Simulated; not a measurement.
All-electron atom: the americium ion Am53+ in [Kr] 4d6 (the NIST ground configuration). Method: Dirac Kohn-Sham, exchange-only PBE, spin-unpolarised, spherical densities, finite nucleus; open shells fill j = l - 1/2 first; Fermi nuclear charge, rms radius 5.9048 fm; computed with a radial shooting solver on a logarithmic mesh with Libxc functionals.

Normalised radial functions P(r) = r R(r) (large component), r in bohr:

```
   r/bohr * 3d5/2, o 4s1/2, + 4d5/2 (the largest magnitude, 2.83, reaches the edge; | marks zero, & curves that meet)
  0.00108                             &   o
 0.001547                             &   o
 0.002218                             &    o
 0.003154                             &     o
 0.004521                             &     o
 0.006479                             &     o
 0.009213                             &   o
  0.01321                             |&
  0.01893                          o  |+*
  0.02691                     o       |  +*
  0.03858                    o        |     +  *
  0.05529                          o  |         +     *
  0.07862                             |       o    +         *
   0.1127                             |         +  o             *
   0.1615                           + o                     *
   0.2297           o +               |          *
   0.3292          &                  |  *
   0.4718                    + o      *
   0.6709                           +o*
   0.9616                             &
```

3d5/2: eigenvalue -6523.5 eV, 0 radial nodes, <r> = 0.133 bohr, 90 % of the charge inside 0.204 bohr. 4s1/2: eigenvalue -3962.8 eV, 3 radial nodes at r = 0.0146, 0.0610, 0.163 bohr, <r> = 0.283 bohr, 90 % of the charge inside 0.402 bohr. 4d5/2: eigenvalue -3138.8 eV, 1 radial node at r = 0.155 bohr, <r> = 0.300 bohr, 90 % of the charge inside 0.437 bohr.

The calculation behind this took 0.1 s (wall time) on one thread (processor not recorded).
